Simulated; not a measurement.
Reactions of `[CH3][SnH2][C]#N`.

Computed with an electronic-structure code on PBE0-D4/def2-TZVP structures; ΔE is electronic, products minus reactants. CCSD(T)/CBS is the MP2 limit (def2-TZVPP, def2-QZVPP) plus CCSD(T) − MP2 in def2-TZVPP, frozen cores. This one scheme is used for every species. Double bonds are as drawn, so ΔE can hold a change between cis and trans. DFT in def2-TZVPP. def2 core potentials past Kr. For Ge, Sn outer-core shells are correlated without core-valence functions, which leaves a few kJ/mol of doubt a bond. Scalar relativity is left out up to krypton. One conformer a species, not always the lowest.

```tsv
reaction	RPA@PBE/def2-TZVPP (kJ/mol)	PBE0-D4 (kJ/mol)	LDA (SPW92) (kJ/mol)
`[CH3][SnH2][C]#N` + `N=C=O` → `[CH3][SnH2][N]=C=O` + `C#N`	-17	-16	-11
`[CH3][SnH2][C]#N` + `[CH3][GeH2][C]#N` → `[CH3][GeH]([CH3])[C]#N` + `N#[C][SnH3]`	-7	-6	-8
`[CH3][SnH2][C]#N` + `[CH3][GeH]([CH3])[CH3]` → `[CH3][Ge]([CH3])([CH3])[C]#N` + `[CH3][SnH3]`	-9	-13	-16
`[CH3][SnH2][C]#N` + H–F → `[CH3][SnH2][F]` + `C#N`	-18	-25	-26
`[CH3][SnH2][C]#N` + `C/N=C\N` → `C/N=C/NC` + `N#[C][SnH3]`	45	44	34
`[CH3][SnH2][C]#N` + `OC(F)[SiH3]` → `N#CC(O)(F)[SiH3]` + `[CH3][SnH3]`	67	54	35
```

(1) Give the CCSD(T)/CBS values in the same order. (Estimate.)

Largest T1 diagnostic: 0.018, for `N=C=O`.

Results:

(1) Computed: -22, -1, -6, -23, 55, 70 kJ/mol.

Wall-clock times of runs on species here (2 to 15 atoms): PBE0-D4/def2-TZVPP single point (16 runs), 0.15 to 12 s each on 2 to 4 threads; PBE0-D4/def2-TZVP vibrational analysis (16 runs), 1.2 s to 6 min each on 2 to 4 threads, plus one NVIDIA H100 GPU for 2 of the runs. They ran on various AMD EPYC, Arm Neoverse and Intel Xeon processors (where recorded). Some hosts and some GPUs were shared, and the program was a development build.
